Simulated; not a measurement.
Input (RPA@PBE/cc-pV(Q+d)Z):
A basis named .json is the Basis Set Exchange file of that set.

Input:
```yaml
crystal:
  periodic: [false, false, false]
  atoms:
    - {symbol: C, position_ang: [-1.39407427, 0.31125933, 0.08560637]}
    - {symbol: S, position_ang: [0.21812812, -0.47731152, -0.16050843]}
    - {symbol: O, position_ang: [1.25021987, 0.54878991, 0.20740210]}
    - {symbol: H, position_ang: [-1.49404191, 0.60737804, 1.12971549]}
    - {symbol: H, position_ang: [-2.16499402, -0.41525214, -0.17549729]}
    - {symbol: H, position_ang: [-1.46832735, 1.18698323, -0.55893828]}
basis:
  gaussian:
    orbitals: cc-pV_Q+d_Z.json
hamiltonian:
  xc: pbe
magnetization: {spin_polarized: true, initial_magnetization: 1}
correlation: {method: rpa, electrons: outside_noble_gas}
```

Output:

```
Functional definition: PBE
integrals: 0.78 GiB planned
1562 factors; integrals over basis functions are off by at most 1.2e-3 eV
mean field: 1.55 GiB planned
mean field evaluation 1: about -13949.1225 eV, gradient 5.6e1 eV
mean field evaluation 2: about -13949.1218 eV, gradient 5.6e1 eV
mean field evaluation 4: about -13955.4026 eV, gradient 3.6e1 eV
mean field evaluation 8: about -13961.3124 eV, gradient 2.5e-1 eV
mean field evaluation 16: about -13961.3126 eV, gradient 7.7e-5 eV
mean field evaluation 32: about -13943.4926 eV, gradient 5.0e1 eV
mean field -13961.31259464 eV, -513.0687745355 hartree, gradient 1.3e-6 eV, S^2 0.753268; 2 other end points of the search recorded, 0 dependent functions left out
7 core orbitals not correlated
reference -13932.34027459 eV, -512.0040614118 hartree; 10, 9 occupied and 247, 248 virtual orbitals, 1562 factors
Total energy: -13960.26033679 eV, -513.0301047729 hartree
```
